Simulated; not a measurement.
Ag II, 46 electrons, occupied as [Kr] 4d10. All-electron calculation, non-relativistic Kohn-Sham, exchange-only LDA, spin-polarised, spherical densities, point nucleus; relativity is left out, which matters for an element this heavy. Program: a radial shooting solver on a logarithmic mesh with Libxc functionals.

X-ray form factor f0, the Fourier transform of the density (f0(0) = 46):

sin(theta)/lambda (1/angstrom),f0 (electrons)
0.05,45.357
0.1,43.579
0.15,41.027
0.2,38.106
0.25,35.141
0.3,32.339
0.4,27.587
0.5,24.043
0.6,21.460
0.8,17.902
1,15.125
1.25,12.024
1.5,9.491
2,6.497

The calculation behind this took 0.21 s of wall time on one thread (processor not recorded).
